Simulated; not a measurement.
Basis-set extrapolation for `BB1CC1` (PBE0-D4/def2-TZVP geometry, frozen core). Multiplicity 1, RHF reference.

```tsv
	def2-TZVPP	def2-QZVPP
HF	-128.561349	-128.567279
MP2 correlation	-0.530154	-0.563645
CCSD(T) correlation	-0.597486	not run
```

Energies in hartree. Use E(X) = E(∞) + A·exp(−7.88·√X) for Hartree–Fock and E(X) = E(∞) + B·X^(−2.97) for correlation, with X = 3 and 4, and add CCSD(T) minus MP2 of the smaller set to the MP2 limit.

Problem. What is the CCSD(T) energy at the basis-set limit?

Solution. HF limit: -128.567279 + (-0.005930) × 0.13774 = -128.56810. MP2 limit: -0.563645 + (-0.033491) × 0.74074 = -0.58845. Higher-order term: -0.597486 − (-0.530154) = -0.06733. Total: -129.22388 hartree, 170.8 kJ/mol below CCSD(T)/def2-TZVPP.

Wall-clock times of runs on this molecule (10 atoms): PBE0-D4/def2-TZVPP single point, 2.3 s; PBE0-D4/def2-TZVP vibrational analysis, 1.7 min. They ran on 2 threads of AMD EPYC 7B13. The hosts were shared with other jobs. The program was a development build.
